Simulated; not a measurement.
`C[N](C)[Sn][NH2]` + H₂O → `C[N](C)[Sn][OH]` + NH₃  (formal hydrolysis of the Sn–N bond)

Gas-phase electronic energies from the program, PBE0-D4/def2-TZVP geometries. CBS: MP2 limit from def2 TZ/QZ plus the TZ coupled-cluster correction, frozen cores. This one scheme is used for every species. Functionals use def2-TZVPP. Elements past krypton have def2 core potentials. For Sn outer-core shells are correlated without core-valence functions, which leaves a few kJ/mol of doubt a bond. Each species was taken in one conformer, which may not be the lowest.

```
             level  ΔE (kcal/mol)
       LDA (SPW92)           -7.3
           ωB97M-V           -8.1
             BHLYP           -8.6
  CCSD(T)/def2-SVP           -8.2
    MP2/def2-TZVPP           -7.2
   CCSD/def2-TZVPP           -7.3
CCSD(T)/def2-TZVPP           -7.4
     MP2/CBS(def2)           -7.3
```

Problem. What does CCSD(T)/CBS give? (Estimate.)

Solution. The program gave: -7.5 kcal/mol. The listed levels differ from it by 0.2, -0.6, -1.1, -0.7, 0.3, 0.2, 0.1, 0.2 kcal/mol.

Largest T1 diagnostic among the species: 0.017.

Leaving LDA and LC-ωPBE aside and taking each functional with its dispersion term where it has one, the values, not all of them listed here, spread over 2.7 kcal/mol, from B97M-V to PBE-QIDH. LDA lies +1.8 kcal/mol from PBE without D4. From PBE to PBE0 (25 % exact exchange), in def2-TZVPP and without D4, ΔE moves by +1.1 kcal/mol. The D4 term adds +0.8 kcal/mol with B3LYP and +0.5 kcal/mol with PBE0; it sums over pairs of atoms, weighted by their polarisabilities, and B3LYP, whose exchange is more repulsive, gets the larger term.

CCSD(T)/CBS has its own doubt, a few kJ/mol and more with outer-core shells, so smaller differences from it don't rank the levels.

B3LYP here is the variant with VWN-RPA as its local correlation; programs differ in this.

Wall-clock times of runs on species here (3 to 13 atoms): PBE0-D4/def2-TZVPP single point (4 runs), 0.2 to 4.2 s each; LC-wPBE/def2-TZVPP single point (3 runs), 0.75 to 4 s each; CCSD(T)/def2-SVP single point (4 runs), 0.15 to 17 s each; wB97M-V/def2-TZVPP single point (4 runs), 0.55 to 17 s each; PBE0-D4/def2-TZVP vibrational analysis (4 runs), 0.8 s to 4.6 min each; CCSD(T)/def2-TZVPP single point (4 runs), 0.3 s to 8.4 min each. They ran on 2 to 4 threads of various AMD EPYC, Arm Neoverse and Intel Xeon processors (where recorded). Some hosts were shared with other jobs. The program was a development build.
